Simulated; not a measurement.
The numbers below are computed, except where a source is named.
Sc3+, 18 electrons, occupied as [Ne] 3s2 3p5.75 4p0.25 (fractional occupations, a model configuration).

Code: a radial shooting solver on a logarithmic mesh with Libxc functionals. Model: scalar-relativistic Kohn-Sham, PBE, spin-polarised, spherical densities, finite nucleus; open shells are filled with parallel spins first; Fermi nuclear charge, rms radius 3.5459 fm.

Energy parts (eV):
part                      energy
total                 -20735.218
kinetic                20894.867
electron-nucleus      -48635.382
Hartree                 8037.760
exchange-correlation   -1032.463

Orbitals (lengths in bohr, moments of r in powers of bohr):
| orbital | occ. | eigenvalue (eV) | <r^4> |
|---|---|---|---|
| 1s up | 1 | -4433.168 | 0.0001327 |
| 1s down | 1 | -4433.071 | 0.0001326 |
| 2s up | 1 | -510.6443 | 0.03442 |
| 2s down | 1 | -510.5662 | 0.03440 |
| 2p up | 3 | -424.5707 | 0.02828 |
| 2p down | 3 | -424.4550 | 0.02827 |
| 3s up | 1 | -88.9291 | 2.546 |
| 3s down | 1 | -88.5151 | 2.546 |
| 3p up | 3 | -67.0013 | 3.616 |
| 3p down | 2.75 | -66.5925 | 3.612 |
| 4p up | 0.25 | -21.0917 | 168.2 |

The highest occupied level is 4p up at -21.092 eV. The density falls to 0.001 e/bohr^3 at r = 3.12 bohr.

The run behind this took 0.18 s of wall time on one thread (processor not recorded).
